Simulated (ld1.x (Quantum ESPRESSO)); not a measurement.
Values are calculated unless marked as measured or tabulated.
Hardness and transferability of assorted potentials

Generated with ld1.x 7.5 (TM, RRKJ, ultrasoft, PAW), atompaw 4.2 or ONCVPSP 4.0.1. The cutoff is in Ry: for ld1.x and atompaw files where the sum of valence levels is converged to 10 mRy in a Bessel basis, for ONCV files where the hardest occupied wave has 1 mHa per electron of residual kinetic energy. The error is the largest all-electron minus pseudo excitation energy over each file’s own test configurations (ionisations up to +4, promotions, holes and added fractions of an electron), all of which were solved. The labels leave out finer settings (local radius, basis sizes, second energies), which also bear on the numbers. Spin-polarised tests are not counted. The rows are a selection from randomly drawn settings: files with unsolved tests, undetermined cutoffs or missed reference levels are left out.

A true bound ghost makes a file unfit for plane-wave use even where its test errors are small: the radial tests pick states by their node count and pass the ghost by.

| element | potential | cutoff (Ry) | largest error (meV) | bound ghosts |
| --- | --- | --- | --- | --- |
| C | RRKJ, BLYP, non-relativistic, rc 1.25/1.90/1.82 (spd), local s, core correction yes, reference 2s2 2p0 | 35 | +588 | none |
| Sb | ultrasoft, LDA (PZ), scalar-relativistic, rc 1.90/2.60/1.70 (spd), local smoothed, core correction yes, reference 4d10 5s2 5p3 | 50 | -278 | none |
| Au | ultrasoft, PBE, scalar-relativistic, rc 2.30/1.50/2.15 (spd), local smoothed, core correction yes, reference 5p6 5d10 6s0 6p1 | 40 | -228 | none |
| Pb | TM, PBEsol, scalar-relativistic, rc 1.90/1.95/1.95 (spd), local s, core correction no, reference 6s2 6p2 | 25 | +127 | d |

**Question.** Fill in the row for Tl: TM, LDA (PZ), fully relativistic, rc 2.10/2.50/2.20 (spd), local s, core correction no, reference 5d10 6s2 6p0.

**Answer.** cutoff 45 Ry, largest error -112 meV, bound ghosts: none.

**Question.** Fill in the row for Np: TM, LDA (PZ), scalar-relativistic, rc 2.20/2.10/3.55/1.55 (spdf), local s, core correction yes, reference 5f4 6s2 6p6 6d0 7s0 7p0.

**Answer.** cutoff 100 Ry, largest error +3842 meV, bound ghosts: none.

Time and hardware: 6 timed runs behind this took 0.62 to 4.7 s of wall time each (median 3 s), on one thread (processor not recorded).
